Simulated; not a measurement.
Consider the hydrogenolysis of a C–Si bond: `C=COC(=O)[SiH3]` + H₂ → `C=COC=O` + SiH₄.

Program: an electronic-structure code. Geometries: PBE0-D4/def2-TZVP. ΔE: electronic, gas phase. CCSD(T)/CBS is the MP2 limit (def2-TZVPP, def2-QZVPP) plus CCSD(T) − MP2 in def2-TZVPP, frozen cores. This one scheme is used for every species. DFT in def2-TZVPP. B3LYP here is the variant with VWN-RPA as its local correlation; programs differ in this. Each species was taken in one conformer, which may not be the lowest.

```json
{"level": "PBE-D4", "ΔE (kJ/mol)": "-17.4", "difference from CCSD(T)/CBS": "6.2"}
{"level": "r2SCAN-D4", "ΔE (kJ/mol)": "-19.4", "difference from CCSD(T)/CBS": "4.2"}
{"level": "PBE0-D4", "ΔE (kJ/mol)": "-25.3", "difference from CCSD(T)/CBS": "-1.7"}
{"level": "B3LYP-D4", "ΔE (kJ/mol)": "-24.0", "difference from CCSD(T)/CBS": "-0.4"}
{"level": "ωB97X-V", "ΔE (kJ/mol)": "-27.4", "difference from CCSD(T)/CBS": "-3.8"}
{"level": "ωB97M-V", "ΔE (kJ/mol)": "-25.5", "difference from CCSD(T)/CBS": "-1.9"}
{"level": "B2PLYP", "ΔE (kJ/mol)": "-28.9", "difference from CCSD(T)/CBS": "-5.3"}
{"level": "PBE", "ΔE (kJ/mol)": "-22.2", "difference from CCSD(T)/CBS": "1.4"}
{"level": "r2SCAN", "ΔE (kJ/mol)": "-21.0", "difference from CCSD(T)/CBS": "2.6"}
{"level": "PBE0", "ΔE (kJ/mol)": "-29.7", "difference from CCSD(T)/CBS": "-6.1"}
{"level": "B3LYP", "ΔE (kJ/mol)": "-31.6", "difference from CCSD(T)/CBS": "-8.0"}
{"level": "HF/def2-TZVPP", "ΔE (kJ/mol)": "-51.6", "difference from CCSD(T)/CBS": "-28.0"}
{"level": "MP2/def2-TZVPP", "ΔE (kJ/mol)": "-24.2", "difference from CCSD(T)/CBS": "-0.6"}
{"level": "SCS-MP2/def2-TZVPP", "ΔE (kJ/mol)": "-29.0", "difference from CCSD(T)/CBS": "-5.4"}
{"level": "CCSD/def2-TZVPP", "ΔE (kJ/mol)": "-33.4", "difference from CCSD(T)/CBS": "-9.8"}
{"level": "CCSD(T)/def2-TZVPP", "ΔE (kJ/mol)": "-27.7", "difference from CCSD(T)/CBS": "-4.1"}
{"level": "HF/def2-QZVPP", "ΔE (kJ/mol)": "-51.1", "difference from CCSD(T)/CBS": "-27.5"}
{"level": "MP2/def2-QZVPP", "ΔE (kJ/mol)": "-21.7", "difference from CCSD(T)/CBS": "1.9"}
{"level": "SCS-MP2/def2-QZVPP", "ΔE (kJ/mol)": "-26.5", "difference from CCSD(T)/CBS": "-2.9"}
{"level": "HF/CBS(def2)", "ΔE (kJ/mol)": "-51.1", "difference from CCSD(T)/CBS": "-27.5"}
{"level": "MP2/CBS(def2)", "ΔE (kJ/mol)": "-20.1", "difference from CCSD(T)/CBS": "3.5"}
{"level": "CCSD/CBS(def2)", "ΔE (kJ/mol)": "-29.3", "difference from CCSD(T)/CBS": "-5.7"}
{"level": "CCSD(T)/CBS", "ΔE (kJ/mol)": "-23.6", "difference from CCSD(T)/CBS": "0"}
```

Largest T1 diagnostic among the species: 0.016.

In def2-TZVPP, CCSD(T) changes the Hartree–Fock value by +23.9 kJ/mol (the triples alone add +5.7 kJ/mol) and MP2 changes it by +27.4 kJ/mol. The D4 term adds +7.6 kJ/mol with B3LYP and +4.4 kJ/mol with PBE0; it sums over pairs of atoms, weighted by their polarisabilities, and B3LYP, whose exchange is more repulsive, gets the larger term. From PBE to PBE0 (25 % exact exchange), in def2-TZVPP and without D4, ΔE moves by −7.5 kJ/mol.

CCSD(T)/CBS has its own doubt, a few kJ/mol and more with outer-core shells, so smaller differences from it don't rank the levels.

Wall times of runs on species here (2 to 12 atoms): PBE0-D4/def2-TZVPP single point (4 runs), 0.05 to 3.6 s each on 2 to 4 threads; B97M-V/def2-TZVPP single point (3 runs), 0.15 to 11 s each on 2 threads; r2SCAN-D4/def2-TZVPP single point (4 runs), 0.2 to 6 s each on 2 to 4 threads; wB97M-V/def2-TZVPP single point (4 runs), 0.15 to 13 s each on 2 to 4 threads; PBE0-D4/def2-TZVP relaxation (4 runs), 0.15 to 32 s each on 2 to 4 threads; CCSD(T)/def2-TZVPP single point (4 runs), 0.1 s to 5.1 min each on 2 to 4 threads. The processor was Arm Neoverse V1 (where recorded). Some hosts were shared, and the program was a development build.
